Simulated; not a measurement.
Problem. Valence configurations of U II (all share [Rn]). Method: Dirac Kohn-Sham, PBE, spin-unpolarised, spherical densities, finite nucleus; open shells are shared between the two j in proportion to 2j + 1; Fermi nuclear charge, rms radius 5.8571 fm; computed with a radial shooting solver on a logarithmic mesh with Libxc functionals. Order these by energy: 5f3 6d1 7s1; 5f1 6d2 7s2; 5f2 6d1 7s2; 5f1 7s2 7p2; 5f3 7s1 7p1; 5f3 6d0.5 7s1.5; 5f3 7s2; 5f3.5 7s1.5; 5f2 6d1.5 7s1.5; 5f3 7s1.5 7p0.5.

Solution. From the lowest, in eV above it: 5f3 7s2 0.000; 5f3.5 7s1.5 0.071; 5f3 6d0.5 7s1.5 0.622; 5f3 6d1 7s1 1.297; 5f3 7s1.5 7p0.5 2.042; 5f2 6d1 7s2 2.900; 5f2 6d1.5 7s1.5 3.274; 5f3 7s1 7p1 4.108; 5f1 6d2 7s2 8.127; 5f1 7s2 7p2 19.044. NIST lists [Rn] 5f3 7s2 as the ground configuration; this level of theory agrees among the configurations tried. The energies are those of spherical spin-averaged densities, not of single terms.

Time and hardware: 10 timed runs behind this took 0.18 to 0.2 s of wall time each (median 0.19 s), on one thread (processor not recorded).
